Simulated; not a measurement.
The astatine ion At37+, 48 electrons, occupied as [Kr] 4d10 4f2.

Calculated with a radial shooting solver on a logarithmic mesh with Libxc functionals: scalar-relativistic Kohn-Sham, PBEsol, spin-polarised, spherical densities, finite nucleus; open shells are filled with parallel spins first (spin-orbit coupling, left out, can overturn this in heavy ions); Fermi nuclear charge, rms radius 5.5391 fm.

Energy parts (eV):
part                       energy
total                  -600824.58
kinetic                 688783.92
electron-nucleus      -1431786.59
Hartree                 151554.74
exchange-correlation     -9376.65

Orbitals (lengths in bohr, moments of r in powers of bohr; <r^-3> diverges for s and p1/2; r(max) is where P^2 peaks; r(90%) holds 90 % of the orbital's charge):
| orbital | occ. | eigenvalue (eV) | <r^2> | r(90%) | r(max) | <r^-3> |
|---|---|---|---|---|---|---|
| 1s down | 1 | -97308.18 | 0.0003254 | 0.0281 | 0.009306 | - |
| 1s up | 1 | -97308.17 | 0.0003254 | 0.0281 | 0.009306 | - |
| 2s up | 1 | -18860.72 | 0.004914 | 0.100 | 0.05435 | - |
| 2s down | 1 | -18860.58 | 0.004914 | 0.100 | 0.05435 | - |
| 2p up | 3 | -16271.33 | 0.004239 | 0.0961 | 0.04557 | 34150 |
| 2p down | 3 | -16271.21 | 0.004239 | 0.0961 | 0.04557 | 34150 |
| 3s up | 1 | -5717.011 | 0.03125 | 0.242 | 0.1531 | - |
| 3s down | 1 | -5713.859 | 0.03122 | 0.242 | 0.1531 | - |
| 3p up | 3 | -4980.268 | 0.03254 | 0.250 | 0.1539 | 8123 |
| 3p down | 3 | -4977.025 | 0.03251 | 0.250 | 0.1538 | 8133 |
| 3d up | 5 | -4267.254 | 0.02689 | 0.235 | 0.1254 | 961.4 |
| 3d down | 5 | -4264.759 | 0.02686 | 0.234 | 0.1254 | 962.6 |
| 4s up | 1 | -2344.896 | 0.1335 | 0.489 | 0.3336 | - |
| 4s down | 1 | -2340.602 | 0.1336 | 0.489 | 0.3337 | - |
| 4p up | 3 | -2085.394 | 0.1476 | 0.517 | 0.3493 | 2411 |
| 4p down | 3 | -2081.370 | 0.1478 | 0.517 | 0.3494 | 2404 |
| 4d up | 5 | -1808.079 | 0.1517 | 0.532 | 0.3468 | 273.1 |
| 4d down | 5 | -1804.049 | 0.1520 | 0.532 | 0.3469 | 272.3 |
| 4f up | 2 | -1529.440 | 0.1333 | 0.513 | 0.2917 | 65.43 |
| 4f down | 0 | -1524.677 | 0.1337 | 0.513 | 0.2920 | 65.31 |

The highest occupied level is 4f up at -1529.4 eV. The density falls to 0.001 e/bohr^3 at r = 1.04 bohr. Summed over all electrons, <r^2> = 3.501 bohr^2, which gives a Langevin (diamagnetic) susceptibility term of -2.77 x 10^-6 cm^3/mol. The spin density at the nucleus is -24.33 e/bohr^3 (1s 0.06, 2s -6.15, 3s -52.90, 4s 34.66). The electron density at the nucleus is 3.799e+06 e/bohr^3 (large components only). Spin moment in Bohr magnetons: 2. For comparison, the ionisation energy in NIST's Atomic Spectra Database is 1590 eV (theoretical). In exact Kohn-Sham theory the highest level is minus the ionisation energy, but local and semilocal functionals leave it too shallow, through self-interaction and a potential that decays too fast; potentials with the right tail come closer.

Time and hardware: the run behind this needed 0.27 s on one thread (processor not recorded).
